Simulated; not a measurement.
# Nudged elastic band run: ClH3Sn

Input:

```yaml
crystal:
  periodic: [false, false, false]
  atoms:
    - { symbol: Sn, position_ang: [0.166243, 0.0, 0.28715] }
    - { symbol: H, position_ang: [-0.011559, 0.0, 1.998778] }
    - { symbol: Cl, position_ang: [2.510601, 0.0, -0.121132] }
    - { symbol: H, position_ang: [-0.436392, 1.434283, -0.448198] }
    - { symbol: H, position_ang: [-0.436392, -1.434283, -0.448198] }
basis:
  gaussian: { orbitals: def2-mTZVP }
hamiltonian:
  xc: revpbe
  dispersion: d4
neb:
  order_check: false
  images: 9
  f_tol: 0.05
  max_iterations: 60
  optimiser: lbfgs
  climbing: true
  final_atoms:
    - { symbol: Sn, position_ang: [-0.98084014, 0.0, 0.11470937] }
    - { symbol: H, position_ang: [1.72866592, 0.0, 2.26148799] }
    - { symbol: Cl, position_ang: [1.92942727, 0.0, 0.97049328] }
    - { symbol: H, position_ang: [-0.44237603, 1.276851, -1.03914532] }
    - { symbol: H, position_ang: [-0.44237603, -1.276851, -1.03914532] }
  initial_path:
    images:
      - { positions_ang: [[0.166243, 0.0, 0.28715], [-0.011559, 0.0, 1.998778], [2.510601, 0.0, -0.121132], [-0.436392, 1.434283, -0.448198], [-0.436392, -1.434283, -0.448198]] }
      - { positions_ang: [[0.1328906, 0.0, 0.22986706], [0.17594805, 0.0, 1.94005039], [2.51037146, 0.0, 0.04639289], [-0.51335455, 1.4313864, -0.47395517], [-0.51335455, -1.4313864, -0.47395517]] }
      - { positions_ang: [[0.09953821, 0.0, 0.17258412], [0.3634551, 0.0, 1.88132279], [2.51014191, 0.0, 0.21391779], [-0.59031711, 1.4284898, -0.49971235], [-0.59031711, -1.4284898, -0.49971235]] }
      - { positions_ang: [[0.06618581, 0.0, 0.11530118], [0.55096215, 0.0, 1.82259518], [2.50991237, 0.0, 0.38144268], [-0.66727966, 1.4255932, -0.52546952], [-0.66727966, -1.4255932, -0.52546952]] }
      - { positions_ang: [[0.03283342, 0.0, 0.05801824], [0.7384692, 0.0, 1.76386758], [2.50968282, 0.0, 0.54896757], [-0.74424222, 1.4226966, -0.55122669], [-0.74424222, -1.4226966, -0.55122669]] }
      - { positions_ang: [[-0.00051898, 0.0, 0.0007353], [0.92597625, 0.0, 1.70513997], [2.50945328, 0.0, 0.71649246], [-0.82120477, 1.4198, -0.57698387], [-0.82120477, -1.4198, -0.57698387]] }
      - { positions_ang: [[-0.19658321, 0.0, 0.02353011], [1.08651418, 0.0, 1.81640958], [2.39344808, 0.0, 0.76729263], [-0.74543902, 1.3912102, -0.66941616], [-0.74543902, -1.3912102, -0.66941616]] }
      - { positions_ang: [[-0.39264744, 0.0, 0.04632493], [1.24705212, 0.0, 1.92767918], [2.27744288, 0.0, 0.81809279], [-0.66967328, 1.3626204, -0.76184845], [-0.66967328, -1.3626204, -0.76184845]] }
      - { positions_ang: [[-0.58871167, 0.0, 0.06911974], [1.40759005, 0.0, 2.03894878], [2.16143768, 0.0, 0.86889295], [-0.59390753, 1.3340306, -0.85428074], [-0.59390753, -1.3340306, -0.85428074]] }
      - { positions_ang: [[-0.7847759, 0.0, 0.09191455], [1.56812799, 0.0, 2.15021839], [2.04543247, 0.0, 0.91969311], [-0.51814178, 1.3054408, -0.94671303], [-0.51814178, -1.3054408, -0.94671303]] }
      - { positions_ang: [[-0.98084014, 0.0, 0.11470937], [1.72866592, 0.0, 2.26148799], [1.92942727, 0.0, 0.97049328], [-0.44237603, 1.276851, -1.03914532], [-0.44237603, -1.276851, -1.03914532]] }
```

Run as:

```bash
$ dft run input.yaml --threads 1 --pin off --max-ram 2048MiB --backend cpu --events-out ev --progress --plain --runs-dir out
```

Output, in part (warnings, iteration lines, the closing report on the highest movable image, with atoms numbered from 0):

```
NEB end point (image 0): max|allowed force component| = 8.356e-3 eV/Å (the criterion of neb.relax_end_points is 1.000e-2)
NEB end point (image 10): max|allowed force component| = 4.967e-3 eV/Å (the criterion of neb.relax_end_points is 1.000e-2)
NEB iter   1: max|band force component| = 4.358e0 eV/Å  barrier→ = 2.8132 eV  barrier← = 1.4509 eV  Δτ_max = 0.0623 Å  (285 SCF iters)
NEB iter   2: max|band force component| = 3.134e0 eV/Å  barrier→ = 2.5020 eV  barrier← = 1.1397 eV  Δτ_max = 0.2000 Å  (256 SCF iters)
NEB iter   3: max|band force component| = 9.869e-1 eV/Å  barrier→ = 1.9711 eV  barrier← = 0.6087 eV  Δτ_max = 0.0820 Å  (269 SCF iters)
NEB iter   4: max|band force component| = 7.318e-1 eV/Å  barrier→ = 1.8912 eV  barrier← = 0.5289 eV  Δτ_max = 0.1207 Å  (247 SCF iters)
NEB iter   5: max|band force component| = 1.198e0 eV/Å  barrier→ = 1.8300 eV  barrier← = 0.4677 eV  Δτ_max = 0.0211 Å  (250 SCF iters)
NEB iter   6: max|band force component| = 6.617e-1 eV/Å  barrier→ = 1.8231 eV  barrier← = 0.4607 eV  Δτ_max = 0.0340 Å  (239 SCF iters)
NEB iter   7: max|band force component| = 5.254e-1 eV/Å  barrier→ = 1.8112 eV  barrier← = 0.4489 eV  Δτ_max = 0.0397 Å  (246 SCF iters)
NEB iter   8: max|band force component| = 4.140e-1 eV/Å  barrier→ = 1.8037 eV  barrier← = 0.4413 eV  CI = image 6  Δτ_max = 0.0083 Å  (249 SCF iters)
NEB iter   9: max|band force component| = 2.437e-1 eV/Å  barrier→ = 1.8043 eV  barrier← = 0.4420 eV  CI = image 6  Δτ_max = 0.0191 Å  (227 SCF iters)
NEB iter  10: max|band force component| = 3.055e-1 eV/Å  barrier→ = 1.8079 eV  barrier← = 0.4455 eV  CI = image 6  Δτ_max = 0.0057 Å  (255 SCF iters)
NEB iter  11: max|band force component| = 1.680e-1 eV/Å  barrier→ = 1.8080 eV  barrier← = 0.4457 eV  CI = image 6  Δτ_max = 0.0117 Å  (205 SCF iters)
NEB iter  12: max|band force component| = 1.984e-1 eV/Å  barrier→ = 1.8085 eV  barrier← = 0.4462 eV  CI = image 6  Δτ_max = 0.0040 Å  (248 SCF iters)
NEB iter  13: max|band force component| = 1.190e-1 eV/Å  barrier→ = 1.8085 eV  barrier← = 0.4461 eV  CI = image 6  Δτ_max = 0.0119 Å  (192 SCF iters)
NEB iter  14: max|band force component| = 2.135e-1 eV/Å  barrier→ = 1.8080 eV  barrier← = 0.4456 eV  CI = image 6  Δτ_max = 0.0041 Å  (238 SCF iters)
NEB iter  15: max|band force component| = 9.904e-2 eV/Å  barrier→ = 1.8078 eV  barrier← = 0.4455 eV  CI = image 6  Δτ_max = 0.0072 Å  (180 SCF iters)
NEB iter  16: max|band force component| = 1.375e-1 eV/Å  barrier→ = 1.8073 eV  barrier← = 0.4450 eV  CI = image 6  Δτ_max = 0.0024 Å  (210 SCF iters)
NEB iter  17: max|band force component| = 9.128e-2 eV/Å  barrier→ = 1.8072 eV  barrier← = 0.4449 eV  CI = image 6  Δτ_max = 0.0113 Å  (176 SCF iters)
NEB iter  18: max|band force component| = 1.767e-1 eV/Å  barrier→ = 1.8064 eV  barrier← = 0.4440 eV  CI = image 6  Δτ_max = 0.0034 Å  (223 SCF iters)
NEB iter  19: max|band force component| = 7.763e-2 eV/Å  barrier→ = 1.8063 eV  barrier← = 0.4439 eV  CI = image 6  Δτ_max = 0.0050 Å  (178 SCF iters)
NEB iter  20: max|band force component| = 9.888e-2 eV/Å  barrier→ = 1.8059 eV  barrier← = 0.4436 eV  CI = image 6  Δτ_max = 0.0016 Å  (200 SCF iters)
NEB iter  21: max|band force component| = 7.196e-2 eV/Å  barrier→ = 1.8058 eV  barrier← = 0.4435 eV  CI = image 6  Δτ_max = 0.0104 Å  (165 SCF iters)
NEB iter  22: max|band force component| = 1.458e-1 eV/Å  barrier→ = 1.8052 eV  barrier← = 0.4428 eV  CI = image 6  Δτ_max = 0.0028 Å  (210 SCF iters)
NEB iter  23: max|band force component| = 6.031e-2 eV/Å  barrier→ = 1.8051 eV  barrier← = 0.4428 eV  CI = image 6  Δτ_max = 0.0036 Å  (179 SCF iters)
NEB iter  24: max|band force component| = 7.003e-2 eV/Å  barrier→ = 1.8049 eV  barrier← = 0.4426 eV  CI = image 6  Δτ_max = 0.0011 Å  (186 SCF iters)
NEB iter  25: max|band force component| = 5.625e-2 eV/Å  barrier→ = 1.8049 eV  barrier← = 0.4425 eV  CI = image 6  Δτ_max = 0.0092 Å  (165 SCF iters)
NEB iter  26: max|band force component| = 1.227e-1 eV/Å  barrier→ = 1.8044 eV  barrier← = 0.4421 eV  CI = image 6  Δτ_max = 0.0023 Å  (202 SCF iters)
NEB iter  27: max|band force component| = 4.641e-2 eV/Å  barrier→ = 1.8044 eV  barrier← = 0.4421 eV  CI = image 6  Δτ_max = 0.0250 Å  (165 SCF iters)
NEB iter  28: max|band force component| = 1.266e-1 eV/Å  barrier→ = 1.8035 eV  barrier← = 0.4412 eV  CI = image 6  Δτ_max = 0.0495 Å  (28 SCF iters)
NEB iter  29: max|band force component| = 5.444e-2 eV/Å  barrier→ = 1.8035 eV  barrier← = 0.4412 eV  CI = image 6  Δτ_max = 0.0169 Å  (232 SCF iters)
NEB iter  30: max|band force component| = 2.809e-2 eV/Å  barrier→ = 1.8035 eV  barrier← = 0.4412 eV  CI = image 6  Δτ_max = 0.0000 Å  (420 SCF iters)
Total energy: -18401.03033689 eV, -676.2253922143 hartree
Atom 0 at    -0.380261    -0.000000     0.370089 Å, force    -0.000079    -0.000000    -0.000023 eV/Å
Atom 1 at     0.961832     0.000000     1.632270 Å, force    -0.000029     0.000000     0.000090 eV/Å
Atom 2 at     2.374344    -0.000000     0.649296 Å, force     0.000099    -0.000000    -0.000051 eV/Å
Atom 3 at    -0.581707     1.378297    -0.691628 Å, force     0.000004     0.000002    -0.000008 eV/Å
Atom 4 at    -0.581707    -1.378297    -0.691628 Å, force     0.000004    -0.000002    -0.000008 eV/Å
Dipole moment:    -0.602411     0.000000     0.065270 e Å
```

The run converged. The band force fell under the threshold earlier too, but the program's further tests of the path sent the band on. Another band between the same ends (9 images) ends at a top of the same energy, where a vibrational analysis finds 1 clearly imaginary mode. The orbitals stay closed-shell, which can raise the energy where a bond breaks towards radicals; this wasn't checked here.

Final band (atoms are numbered from 1 in the order of the input):

| image | path coordinate (Å) | energy (kcal/mol) | Sn1–H2 (Å) | Sn1–Cl3 (Å) | H2–Cl3 (Å) |
| --- | --- | --- | --- | --- | --- |
| 0 | 0.00 | 0.0 | 1.72 | 2.38 | 3.29 |
| 1 | 0.26 | 1.3 | 1.71 | 2.38 | 3.07 |
| 2 | 0.51 | 5.7 | 1.71 | 2.40 | 2.80 |
| 3 | 0.77 | 14.3 | 1.70 | 2.45 | 2.52 |
| 4 | 1.02 | 26.6 | 1.70 | 2.54 | 2.24 |
| 5 | 1.28 | 37.5 | 1.74 | 2.66 | 1.99 |
| 6 | 1.53 | 41.6 | 1.84 | 2.77 | 1.72 |
| 7 | 1.90 | 36.6 | 2.16 | 2.95 | 1.40 |
| 8 | 2.27 | 33.8 | 2.61 | 3.09 | 1.32 |
| 9 | 2.65 | 32.3 | 3.03 | 3.05 | 1.31 |
| 10 | 3.02 | 31.4 | 3.46 | 3.03 | 1.31 |

Time of the run: 4.8 min on 1 thread of Arm Neoverse V2, with other jobs on the host, peak memory 0.11 GiB.
